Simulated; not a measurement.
Results of a calculation; reference values are marked as such.
Po66+, configuration [Ar]. Level of theory: Dirac Kohn-Sham, PBE, spin-unpolarised, spherical densities, finite nucleus; Fermi nuclear charge, rms radius 5.5628 fm (a radial shooting solver on a logarithmic mesh with Libxc functionals).

Normalised radial functions P(r) = r R(r) (large component), r in bohr:

```
   r/bohr * 2p3/2 (the largest magnitude, 3.88, reaches the edge; | marks zero)
 0.001417 *
 0.001759 |*
 0.002183 |*
 0.002709 |*
 0.003362 | *
 0.004173 |  *
 0.005179 |   *
 0.006377 |     *
 0.007914 |        *
 0.009822 |            *
  0.01219 |                *
  0.01513 |                      *
  0.01878 |                             *
   0.0233 |                                    *
  0.02892 |                                            *
   0.0359 |                                                  *
  0.04455 |                                                      *
  0.05529 |                                                     *
  0.06862 |                                                *
  0.08517 |                                     *
   0.1057 |                         *
   0.1312 |              *
   0.1628 |      *
   0.2021 | *
   0.2508 |*
   0.3113 *
   0.3863 *
   0.4794 *
```

2p3/2: eigenvalue -18912.6 eV, 0 radial nodes, <r> = 0.0614 bohr, 90 % of the charge inside 0.0995 bohr.

The calculation behind this took 0.06 s of wall time on one thread (processor not recorded).
